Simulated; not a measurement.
## Nudged elastic band run: Be24HS

Input file:

```yaml
crystal:
  lattice:
    - [4.58, 0.0, 0.0]
    - [3.435, 5.949595, 0.0]
    - [0.0, 0.0, 17.382645]
  atoms:
    - { symbol: Be, position: [-0.1666667, 0.2222222, 0.0575286] }
    - { symbol: Be, position: [0.3333333, 0.2222222, 0.0575286] }
    - { symbol: Be, position: [-0.1666667, 0.5555556, 0.0575286] }
    - { symbol: Be, position: [0.3333333, 0.5555556, 0.0575286] }
    - { symbol: Be, position: [-0.1666667, 0.8888889, 0.0575286] }
    - { symbol: Be, position: [0.3333333, 0.8888889, 0.0575286] }
    - { symbol: Be, position: [0.00181173, -0.00340215, 0.16178004] }
    - { symbol: Be, position: [0.50136083, -0.00116162, 0.16225477] }
    - { symbol: Be, position: [-0.00270803, 0.33620474, 0.16068397] }
    - { symbol: Be, position: [0.49687216, 0.33571283, 0.15952629] }
    - { symbol: Be, position: [0.00133924, 0.66512564, 0.16205418] }
    - { symbol: Be, position: [0.50201668, 0.66499269, 0.16210134] }
    - { symbol: Be, position: [-0.16860002, 0.2258009, 0.25894421] }
    - { symbol: Be, position: [0.33546946, 0.22361006, 0.25990407] }
    - { symbol: Be, position: [-0.16398528, 0.55644649, 0.26500615] }
    - { symbol: Be, position: [0.33546515, 0.55712874, 0.26549522] }
    - { symbol: Be, position: [-0.17135183, 0.88982987, 0.26383943] }
    - { symbol: Be, position: [0.33620693, 0.89177695, 0.26399044] }
    - { symbol: Be, position: [-0.01089064, 0.01130244, 0.35990209] }
    - { symbol: Be, position: [0.49605193, 0.00797667, 0.36549922] }
    - { symbol: Be, position: [0.00714499, 0.32057255, 0.36120384] }
    - { symbol: Be, position: [0.50522648, 0.32716031, 0.36394187] }
    - { symbol: Be, position: [0.0015066, 0.67024838, 0.36997399] }
    - { symbol: Be, position: [0.49619761, 0.66816318, 0.36980191] }
    - { symbol: S, position: [0.70626463, 0.72376079, 0.46861521] }
    - { symbol: H, position: [0.53198787, 0.95333306, 0.48171951] }
basis:
  ecutwfc: 420.0
kpoints:
  mp_grid: { grid: [4, 3, 1] }
hamiltonian:
  xc: pbe
  dispersion: d3bj
scf:
  occupations: { method: gaussian, width: 0.15 }
  lower_state_search: "off"
neb:
  images: 5
  f_tol: 0.05
  initial_path: idpp
  max_iterations: 15
  spring: 2.0
  constraints: [{ sites: [0, 1, 2, 3, 4, 5] }]
  final_atoms:
    - { symbol: Be, position: [-0.1666667, 0.2222222, 0.0575286] }
    - { symbol: Be, position: [0.3333333, 0.2222222, 0.0575286] }
    - { symbol: Be, position: [-0.1666667, 0.5555556, 0.0575286] }
    - { symbol: Be, position: [0.3333333, 0.5555556, 0.0575286] }
    - { symbol: Be, position: [-0.1666667, 0.8888889, 0.0575286] }
    - { symbol: Be, position: [0.3333333, 0.8888889, 0.0575286] }
    - { symbol: Be, position: [-0.00312786, 0.00237952, 0.15952629] }
    - { symbol: Be, position: [0.49729195, 0.00287143, 0.16068397] }
    - { symbol: Be, position: [0.00201666, 0.33165938, 0.16210134] }
    - { symbol: Be, position: [0.50133922, 0.33179233, 0.16205418] }
    - { symbol: Be, position: [0.00136081, 0.66550507, 0.16225477] }
    - { symbol: Be, position: [0.50181171, 0.66326454, 0.16178004] }
    - { symbol: Be, position: [-0.16453487, 0.22379543, 0.26549522] }
    - { symbol: Be, position: [0.3360147, 0.22311318, 0.26500615] }
    - { symbol: Be, position: [-0.16379309, 0.55844364, 0.26399044] }
    - { symbol: Be, position: [0.32864815, 0.55649656, 0.26383943] }
    - { symbol: Be, position: [-0.16453056, 0.89027675, 0.25990407] }
    - { symbol: Be, position: [0.33139996, 0.89246759, 0.25894421] }
    - { symbol: Be, position: [0.00522646, -0.006173, 0.36394187] }
    - { symbol: Be, position: [0.50714497, -0.01276076, 0.36120384] }
    - { symbol: Be, position: [-0.00380241, 0.33482987, 0.36980191] }
    - { symbol: Be, position: [0.50150658, 0.33691507, 0.36997399] }
    - { symbol: Be, position: [-0.00394809, 0.67464336, 0.36549922] }
    - { symbol: Be, position: [0.48910934, 0.67796913, 0.35990209] }
    - { symbol: S, position: [1.20626461, 0.39042748, 0.46861521] }
    - { symbol: H, position: [1.03198785, 0.61999975, 0.48171951] }
  order_check: false
```

Run as:

```bash
$ dft run input.yaml --threads 1 --pin off --max-ram 3072MiB --backend cpu --events-out ev --progress --plain --runs-dir out
```

Output, in part (warnings, iteration lines):

```
NEB end point (image 0): max|allowed force component| = 1.321e-2 eV/Å (the criterion of neb.relax_end_points is 1.000e-2)
NEB end point (image 6): max|allowed force component| = 1.322e-2 eV/Å (the criterion of neb.relax_end_points is 1.000e-2)
NEB iter   1: max|band force component| = 8.138e-1 eV/Å  barrier→ = 0.6851 eV  barrier← = 0.6851 eV  Δτ_max = 0.2000 Å  (56 SCF iters)
NEB iter   2: max|band force component| = 4.824e-1 eV/Å  barrier→ = 0.4828 eV  barrier← = 0.4828 eV  CI = image 3  Δτ_max = 0.1999 Å  (35 SCF iters)
NEB iter   3: max|band force component| = 7.965e-1 eV/Å  barrier→ = 0.4017 eV  barrier← = 0.4017 eV  CI = image 3  Δτ_max = 0.1001 Å  (36 SCF iters)
NEB iter   4: max|band force component| = 3.142e-1 eV/Å  barrier→ = 0.3603 eV  barrier← = 0.3603 eV  CI = image 3  Δτ_max = 0.1989 Å  (32 SCF iters)
NEB iter   5: max|band force component| = 3.038e-1 eV/Å  barrier→ = 0.2831 eV  barrier← = 0.2831 eV  CI = image 3  Δτ_max = 0.1996 Å  (31 SCF iters)
NEB iter   6: max|band force component| = 3.744e-1 eV/Å  barrier→ = 0.2287 eV  barrier← = 0.2287 eV  CI = image 4  Δτ_max = 0.2000 Å  (32 SCF iters)
NEB iter   7: max|band force component| = 2.318e-1 eV/Å  barrier→ = 0.2512 eV  barrier← = 0.2512 eV  CI = image 4  Δτ_max = 0.2000 Å  (33 SCF iters)
NEB iter   8: max|band force component| = 3.877e-1 eV/Å  barrier→ = 0.2491 eV  barrier← = 0.2491 eV  CI = image 4  Δτ_max = 0.1004 Å  (33 SCF iters)
NEB iter   9: max|band force component| = 1.998e-1 eV/Å  barrier→ = 0.2488 eV  barrier← = 0.2488 eV  CI = image 4  Δτ_max = 0.2000 Å  (28 SCF iters)
NEB iter  10: max|band force component| = 9.374e-2 eV/Å  barrier→ = 0.2487 eV  barrier← = 0.2487 eV  CI = image 4  Δτ_max = 0.1972 Å  (29 SCF iters)
NEB iter  11: max|band force component| = 1.010e-1 eV/Å  barrier→ = 0.2487 eV  barrier← = 0.2487 eV  CI = image 4  Δτ_max = 0.0285 Å  (27 SCF iters)
NEB iter  12: max|band force component| = 7.576e-2 eV/Å  barrier→ = 0.2487 eV  barrier← = 0.2487 eV  CI = image 4  Δτ_max = 0.0354 Å  (22 SCF iters)
NEB iter  13: max|band force component| = 4.911e-2 eV/Å  barrier→ = 0.2487 eV  barrier← = 0.2487 eV  CI = image 4  Δτ_max = 0.0000 Å  (22 SCF iters)
```

It converged. The profile has 2 maxima (images 2, 4) with wells between them (image 3): this band takes more than one step, which may be the mechanism or a detour left from its start path. The order of the stationary point at the top wasn't checked. Limits of this set-up: coarse k mesh, thin slab, slab without dipole correction, odd electron count without spin.

Final band (atoms are numbered from 1 in the order of the input):

| image | path coordinate (Å) | energy (eV) | Be24–S25 (Å) | Be21–S25 (Å) | Be22–S25 (Å) |
| --- | --- | --- | --- | --- | --- |
| 0 | 0.00 | 0.000 | 2.10 | 3.04 | 3.75 |
| 1 | 0.94 | 0.084 | 2.11 | 2.69 | 3.48 |
| 2 | 1.87 | 0.114 | 2.32 | 2.23 | 3.13 |
| 3 | 2.81 | 0.062 | 2.64 | 2.10 | 2.88 |
| 4 | 3.74 | 0.249 | 3.13 | 2.09 | 2.48 |
| 5 | 4.32 | 0.092 | 3.30 | 2.08 | 2.20 |
| 6 | 4.90 | 0.000 | 3.42 | 2.10 | 2.10 |

Time of the run: 15 min on 1 thread of Arm Neoverse V1, with other jobs on the host, peak memory 1.1 GiB.
